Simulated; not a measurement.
Values are calculated unless marked as measured or tabulated.
Species: Pa39+. Configuration: [Kr] 4d10 4f6 (the NIST ground configuration).

Level of theory: Dirac Kohn-Sham, relativistic LDA (MacDonald-Vosko exchange, VWN5 correlation), spin-unpolarised, spherical densities, finite nucleus; open shells fill j = l - 1/2 first; Fermi nuclear charge, rms radius 5.6995 fm (a radial shooting solver on a logarithmic mesh with Libxc functionals).

Energy parts (hartree):
| part | energy |
|---|---|
| total | -26339.9023 |
| kinetic | 32040.4730 |
| electron-nucleus | -64808.9135 |
| Hartree | 6756.2971 |
| exchange-correlation | -327.7590 |

Orbitals (lengths in bohr, moments of r in powers of bohr; r(max) is where P^2 peaks):
| orbital | occ. | eigenvalue (hartree) | r(max) | <r^2> |
|---|---|---|---|---|
| 1s1/2 | 2 | -4162.934 | 0.008341 | 0.0002730 |
| 2s1/2 | 2 | -820.3843 | 0.04963 | 0.004023 |
| 2p1/2 | 2 | -793.8900 | 0.03550 | 0.002776 |
| 2p3/2 | 4 | -662.6863 | 0.04427 | 0.003939 |
| 3s1/2 | 2 | -247.3556 | 0.1397 | 0.02580 |
| 3p1/2 | 2 | -235.1994 | 0.1293 | 0.02316 |
| 3p3/2 | 4 | -204.7611 | 0.1466 | 0.02912 |
| 3d3/2 | 4 | -185.2464 | 0.1126 | 0.02182 |
| 3d5/2 | 6 | -178.9805 | 0.1173 | 0.02341 |
| 4s1/2 | 2 | -99.40053 | 0.3050 | 0.1118 |
| 4p1/2 | 2 | -93.90972 | 0.3000 | 0.1102 |
| 4p3/2 | 4 | -85.08645 | 0.3307 | 0.1323 |
| 4d3/2 | 4 | -76.30830 | 0.3154 | 0.1267 |
| 4d5/2 | 6 | -74.56901 | 0.3239 | 0.1330 |
| 4f5/2 | 6 | -63.45695 | 0.2670 | 0.1137 |
| 4f7/2 | 0 | -62.95440 | 0.2705 | 0.1162 |

The highest occupied level is 4f5/2 at -1726.8 eV. The electron density at the nucleus is 5.614e+06 e/bohr^3. Summed over all electrons, <r^2> = 3.432 bohr^2, which gives a Langevin (diamagnetic) susceptibility term of -2.72 x 10^-6 cm^3/mol.

The run behind this took 0.1 s on one thread (processor not recorded).
